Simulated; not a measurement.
Values are calculated unless marked as measured or tabulated.
Polarisability of neutral americium, [Rn] 5f7 7s2, at imaginary frequency. Code: a radial shooting solver on a logarithmic mesh with Libxc functionals. Model: scalar-relativistic Kohn-Sham, LDA (Slater exchange, Perdew-Wang correlation), spin-polarised, spherical densities, finite nucleus; open shells are filled with parallel spins first (spin-orbit coupling, left out, can overturn this in heavy ions); Fermi nuclear charge, rms radius 5.9048 fm. Response by self-consistent Sternheimer equations with the Hartree and adiabatic LDA kernel, the relativistic mass of each level held fixed and spin-orbit coupling left out.

| w (hartree) | alpha1(iw) (bohr^3) |
|---|---|
| 0.00266 | 136.8 |
| 0.0143 | 135.3 |
| 0.0360 | 127.5 |
| 0.0697 | 108.1 |
| 0.118 | 79.49 |
| 0.186 | 52.02 |
| 0.280 | 32.41 |
| 0.413 | 20.35 |
| 0.605 | 13.14 |
| 0.892 | 8.539 |
| 1.35 | 5.325 |
| 2.12 | 3.019 |
| 3.59 | 1.463 |
| 6.94 | 0.5397 |
| 17.5 | 0.1188 |

Static values: alpha1 = 136.8 bohr^3 (20.28 angstrom^3; uncoupled 265.5). Recommended static value: 131 bohr^3 (Schwerdtfeger and Nagle, 2023 table).

The run behind this took 6.5 s (wall time) on one thread (processor not recorded).
